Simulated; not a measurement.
Isoelectronic series with 22 electrons, each ion in its NIST ground configuration. All-electron calculation, non-relativistic Kohn-Sham, PBEsol, spin-polarised, spherical densities, point nucleus; open shells are filled with parallel spins first (spin-orbit coupling, left out, can overturn this in heavy ions). Program: a radial shooting solver on a logarithmic mesh with Libxc functionals. Total energies (hartree) and mean radii <r> (bohr) (* marks an orbital that is empty in some or all of the ions):

[
 {"ion": "Ti", "configuration": "[Ar] 3d2 4s2", "E (hartree)": "-848.15644", "3d down*": "1.680", "4s down*": "3.630", "4s up*": "3.465", "3d up": "1.568", "3p down": "1.090"},
 {"ion": "Co5+", "configuration": "[Ar] 3d4", "E (hartree)": "-1374.22345", "3d down*": "0.8362", "4s down*": "1.909", "4s up*": "1.881", "3d up": "0.8194", "3p down": "0.7834"},
 {"ion": "Ge10+", "configuration": "[Ar] 3d4", "E (hartree)": "-2034.81184", "3d down*": "0.5732", "4s down*": "1.316", "4s up*": "1.305", "3d up": "0.5662", "3p down": "0.5939"},
 {"ion": "Rb15+", "configuration": "[Ar] 3d4", "E (hartree)": "-2829.10560", "3d down*": "0.4431", "4s down*": "1.018", "4s up*": "1.012", "3d up": "0.4392", "3p down": "0.4784"},
 {"ion": "Mo20+", "configuration": "[Ar] 3d4", "E (hartree)": "-3756.92025", "3d down*": "0.3629", "4s down*": "0.8335", "4s up*": "0.8295", "3d up": "0.3605", "3p down": "0.4008"},
 {"ion": "Ag25+", "configuration": "[Ar] 3d4", "E (hartree)": "-4818.17806", "3d down*": "0.3080", "4s down*": "0.7071", "4s up*": "0.7043", "3d up": "0.3063", "3p down": "0.3450"},
 {"ion": "Te30+", "configuration": "[Ar] 3d4", "E (hartree)": "-6012.83948", "3d down*": "0.2678", "4s down*": "0.6145", "4s up*": "0.6125", "3d up": "0.2665", "3p down": "0.3029"},
 {"ion": "La35+", "configuration": "[Ar] 3d4", "E (hartree)": "-7340.8821", "3d down*": "0.2370", "4s down*": "0.5437", "4s up*": "0.5422", "3d up": "0.2361", "3p down": "0.2700"},
 {"ion": "Sm40+", "configuration": "[Ar] 3d4", "E (hartree)": "-8802.2921", "3d down*": "0.2127", "4s down*": "0.4877", "4s up*": "0.4865", "3d up": "0.2119", "3p down": "0.2436"},
 {"ion": "Ho45+", "configuration": "[Ar] 3d4", "E (hartree)": "-10397.0606", "3d down*": "0.1929", "4s down*": "0.4423", "4s up*": "0.4413", "3d up": "0.1923", "3p down": "0.2219"},
 {"ion": "Hf50+", "configuration": "[Ar] 3d4", "E (hartree)": "-12125.1815", "3d down*": "0.1766", "4s down*": "0.4047", "4s up*": "0.4039", "3d up": "0.1760", "3p down": "0.2037"},
 {"ion": "Ir55+", "configuration": "[Ar] 3d4", "E (hartree)": "-13986.6506", "3d down*": "0.1628", "4s down*": "0.3730", "4s up*": "0.3723", "3d up": "0.1623", "3p down": "0.1883"},
 {"ion": "Pb60+", "configuration": "[Ar] 3d4", "E (hartree)": "-15981.4649", "3d down*": "0.1510", "4s down*": "0.3459", "4s up*": "0.3454", "3d up": "0.1506", "3p down": "0.1751"},
 {"ion": "Fr65+", "configuration": "[Ar] 3d4", "E (hartree)": "-18109.6220", "3d down*": "0.1408", "4s down*": "0.3226", "4s up*": "0.3221", "3d up": "0.1405", "3p down": "0.1636"},
 {"ion": "U70+", "configuration": "[Ar] 3d4", "E (hartree)": "-20371.1203", "3d down*": "0.1319", "4s down*": "0.3022", "4s up*": "0.3017", "3d up": "0.1316", "3p down": "0.1536"},
 {"ion": "Bk75+", "configuration": "[Ar] 3d4", "E (hartree)": "-22765.9583", "3d down*": "0.1241", "4s down*": "0.2842", "4s up*": "0.2838", "3d up": "0.1238", "3p down": "0.1447"},
 {"ion": "No80+", "configuration": "[Ar] 3d4", "E (hartree)": "-25294.1351", "3d down*": "0.1171", "4s down*": "0.2682", "4s up*": "0.2679", "3d up": "0.1169", "3p down": "0.1367"},
 {"ion": "Bh85+", "configuration": "[Ar] 3d4", "E (hartree)": "-27955.6499", "3d down*": "0.1109", "4s down*": "0.2540", "4s up*": "0.2537", "3d up": "0.1107", "3p down": "0.1296"}
]

3d down drops below 4s down between Ti and Co5+.

Timing: 18 timed runs behind this took 0.11 to 3.8 s of wall time each (median 0.12 s), on one thread of Intel Xeon Platinum 8488C. The hosts were shared with other jobs.
